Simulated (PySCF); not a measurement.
Compound: AlEt2(CN), C5H10AlN.
Structure used (PBE0-D3(BJ)/def2-SVP), in Å, numbered top down from 1:
```
atom  x, y, z in Å
Al1   -0.021   -0.078   -0.060
C2     1.888   -0.162    0.353
C3     2.361   -1.383    1.143
H4     2.179    0.776    0.861
H5     2.414   -0.114   -0.622
H6     3.454   -1.386    1.286
H7     1.907   -1.425    2.146
H8     2.096   -2.325    0.638
C9    -1.064    1.511   -0.514
C10   -2.513    1.284   -0.946
H11   -0.505    2.061   -1.295
H12   -1.023    2.185    0.364
H13   -3.033    2.231   -1.164
H14   -2.578    0.663   -1.853
H15   -3.096    0.764   -0.170
C16   -0.973   -1.790   -0.048
N17   -1.520   -2.816   -0.057
```

Computed, not measured: PySCF 2.14.0, PBE0-D3(BJ)/def2-SVP geometry optimisation, gas phase.

Take the most abundant isotopes and a rigid rotor. The values belong to one conformer.

What are A, B and C (GHz)?

Ia = 204.90, Ib = 371.62, Ic = 560.76 u·Å²; 505379 MHz·u·Å²/I gives 2467, 1360 and 901.2 MHz, that is A = 2.4665, B = 1.3599, C = 0.9012 GHz.

Classify the top.

An asymmetric top; Ray's κ = -0.414.

What does the inertial defect say?

Not planar: Δ = Ic − Ia − Ib = -15.75 u·Å². For a rigid frame Δ = −2 Σ m c², so Σ m c² = 7.88 u·Å² lies off the ab plane: 6.65 from hydrogen and 1.23 from heavier atoms. The atom farthest from that plane is 1.28 Å away.

Give the other two planar moments, Paa and Pbb, and the rms extents of the mass along the axes.

Paa = Σ m a² = (Ib + Ic − Ia)/2 = 363.74 and Pbb = Σ m b² = (Ia + Ic − Ib)/2 = 197.02 u·Å². With the mass M = 111.06 u, the rms extents √(P/M) along a, b and c are 1.81, 1.33, 0.27 Å.

Which lines would a microwave search look for?

The dipole components are |μa| = 0.02 D, |μb| = 4.09 D, |μc| = 0.02 D. Intensities carry the squares of the components, which stand as 0.00 : 1.00 : 0.00 (a : b : c). Some lines, for components of 0.1 D or more:

| type | branch | J(Ka,Kc) | MHz | lower level (cm⁻¹) |
| --- | --- | --- | --- | --- |
| b | Q | 3(1,2) ← 3(0,3) | 3165 | 0.435 |
| b | Q | 3(2,1) ← 3(1,2) | 3252 | 0.540 |
| b | Q | 2(2,0) ← 2(1,1) | 3435 | 0.294 |
| b | Q | 3(2,2) ← 3(1,3) | 5449 | 0.449 |
| b | Q | 4(2,3) ← 4(1,4) | 6460 | 0.714 |
| b | Q | 3(3,1) ← 3(2,2) | 6745 | 0.631 |
| b | R | 4(0,4) ← 3(1,3) | 7735 | 0.449 |
| b | R | 2(2,1) ← 1(1,0) | 8301 | 0.128 |
| b | R | 4(2,3) ← 3(1,2) | 11669 | 0.540 |
| b | R | 4(3,1) ← 3(2,2) | 16102 | 0.631 |
| b | R | 4(4,1) ← 3(3,0) | 18404 | 0.856 |

No frequency check. Zero-point vibration and centrifugal distortion are left out. A rigid rotor knows nothing of internal rotation, which can split or shift real lines. Quadrupole hyperfine structure (14N, 27Al) is left out.

Timing: the PBE0-D3(BJ)/def2-SVP geometry optimisation behind this (17 atoms in its input) needed 96 s of wall time on one thread of Intel Xeon at 2.7 GHz, with a peak memory of 0.58 GiB. The host was shared, so the time is rough.
